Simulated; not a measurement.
`N#C[SiH2]Cl` + `N[SiH3]` → `N#C[SiH2]N[SiH3]` + HCl at 500 K and 1 bar (ligand exchange at the Si–Cl bond).

Gas-phase electronic energies from the program, PBE0-D4/def2-TZVP geometries. CBS: MP2 limit from def2 TZ/QZ plus the TZ coupled-cluster correction, frozen cores. This one scheme is used for every species. One conformer a species, not always the lowest.

| species | CCSD(T)/CBS energy (Eh) | H − E (kJ/mol) | S (J/(mol·K)) |
| --- | --- | --- | --- |
| `N#C[SiH2]Cl` | -842.84721 | 104.6 | 351.3 |
| `N[SiH3]` | -346.80422 | 161.3 | 303.9 |
| `N#C[SiH2]N[SiH3]` | -729.26217 | 228.8 | 443.1 |
| HCl | -460.38127 | 32.5 | 201.9 |

H − E and S are ideal-gas, rigid-rotor, harmonic terms from PBE0-D4/def2-TZVP, for one conformer and one mirror image of each species. 1 Eh = 2625.50 kJ/mol, R = 8.31446 J/(mol·K).

Q: By hand: ΔE, ΔH, ΔS and ΔG.

A: ΔE = (-729.26217) + (-460.38127) − (-842.84721) − (-346.80422) = 0.00799 Eh = 21.0 kJ/mol. Δ(H − E) = 228.8 + 32.5 − 104.6 − 161.3 = -4.6, so ΔH = 16.4 kJ/mol. ΔS = 443.1 + 201.9 − 351.3 − 303.9 = -10.2 J/(mol·K). ΔG = 16.4 − 500 × (-10.2)/1000 = 21.5 kJ/mol.

Q: By hand: the equilibrium constant, and the temperature at which ΔG would vanish if ΔH and ΔS stayed fixed.

A: log₁₀ K = −ΔG/(RT ln 10) = -2.2. ΔH and −TΔS have one sign here, so there is no such temperature.

The number of gas molecules stays the same, so ΔS is small and ΔH decides. A doubt of 5 kJ/mol in ΔE shifts log₁₀ K by 0.5 here. Other conformers and mirror images would add mixing entropy, several J/(mol·K) or more a flexible species. Modes under 60 cm⁻¹, often nearly free rotors, make the harmonic entropy too high. These are equilibria of isolated gas molecules and say nothing of rates. Largest T1 diagnostic: 0.012 (customary marks: 0.02 for closed shells, 0.045 for open ones).

ΔS is within the doubt of such terms, so its sign, and with it that verdict, could turn.

Wall-clock times of runs on species here (2 to 11 atoms): PBE0-D4/def2-TZVP relaxation (4 runs), 0.65 to 38 s each; PBE0-D4/def2-TZVP vibrational analysis (4 runs), 1.5 s to 2.5 min each. They ran on 2 to 4 threads of Arm Neoverse V1 or Arm Neoverse V2 (where recorded). Some hosts were shared with other jobs. The program was a development build.
